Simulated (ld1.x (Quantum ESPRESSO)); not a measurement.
**Ge (Z = 32): PAW pseudisation with LDA (PZ), scalar-relativistic reference atom.**

Input for ld1.x (Quantum ESPRESSO) 7.5:

```
&input
   title='Ge', zed=32., rel=1, dft='PZ', iswitch=3,
   config='[Ar] 3d10 4s2 4p2 4d-2',
   nld=3, rlderiv=2.20, eminld=-3.0, emaxld=5.0, deld=0.02
 /
 &inputp
   pseudotype=3, lpaw=.true., tm=.true., lloc=-2, rcloc=1.30,
   nlcc=.true., new_core_ps=.true.,
   which_augfun='BESSEL', rmatch_augfun=1.15,
   file_pseudopw='Ge.UPF', file_wfcaegen='ae.wfc', file_wfcncgen='nc.wfc', file_beta='beta', file_chi='chi', file_wfcusgen='us.wfc'
 /
6
4S  1  0   2.00   0.00  1.25  1.60  0.0
4S  1  0   0.00  -0.35  1.25  1.60  0.0
4P  2  1   2.00   0.00  1.75  2.00  0.0
4P  2  1   0.00   0.40  1.75  2.00  0.0
4D  3  2  -2.00   0.15  1.55  1.80  0.0
4D  3  2  -2.00   2.75  1.55  1.80  0.0
 &test
   configts(1)='4s2 4p2'
 /
```

Command:

```bash
ld1.x < Ge.in > Ge.out
```

The program printed (shortened: banner, matrices, multipoles, cross overlaps and the repeated all-electron block are left out):

```
[... start of the log left out ...]
     s(3P/3P) =  1.000000  <r> =   0.6478  <r2> =    0.4946  r(max) =   0.5402
     s(3D/3D) =  1.000000  <r> =   0.7371  <r2> =    0.6985  r(max) =   0.5012
     s(4S/4S) =  1.000000  <r> =   2.1065  <r2> =    5.1396  r(max) =   1.7277
     s(4P/4P) =  1.000000  <r> =   2.8791  <r2> =    9.9061  r(max) =   2.1908

     ------------------------ End of All-electron run ------------------------

     --------------------- Generating PAW atomic setup --------------------

      Generating local potential from pseudized AE potential:
      Matching radius rcloc =   1.3000
      Enforcing V''(0)=0 (lloc=-2)

      Local pseudo, rcloc= 1.296 Estimated cut-off energy=    18.81 Ry

      Computing core charge for nlcc:

       r > 1.38 : true rho core
      Core charge pseudized with two Bessel functions
      Integrated core pseudo-charge :   8.90
      Wfc-us  4S rcutus= 1.583  Estimated cut-off energy=    17.16 Ry
      Wfc-us  4S rcutus= 1.583  Estimated cut-off energy=    17.84 Ry
      Wfc-us  4P rcutus= 1.982  Estimated cut-off energy=    18.73 Ry
      Wfc-us  4P rcutus= 1.982  Estimated cut-off energy=    19.86 Ry
      Wfc-us  4D rcutus= 1.794  Estimated cut-off energy=    31.20 Ry
      Wfc-us  4D rcutus= 1.794  Estimated cut-off energy=    34.46 Ry

     Required augmentation: BESSEL   radius:    1.150000
     Suggested rho cutoff for augmentation:  74.03 Ry

 %%%%%%%%%%%%%%%%%%%%%%%%%%%%%%%%%%%%%%%%%%%%%%%%%%%%%%%%%%%%%%%%%%%%%%%%%%%%%%
     Error in routine new_paw_hamiltonian (1):
     negative rho
 %%%%%%%%%%%%%%%%%%%%%%%%%%%%%%%%%%%%%%%%%%%%%%%%%%%%%%%%%%%%%%%%%%%%%%%%%%%%%%

     stopping ...
```

The run stopped because the spherical valence density built from the smooth waves and the augmentation charge turned negative at some radius.

The run took about 0.12 s on one core of a shared server CPU.
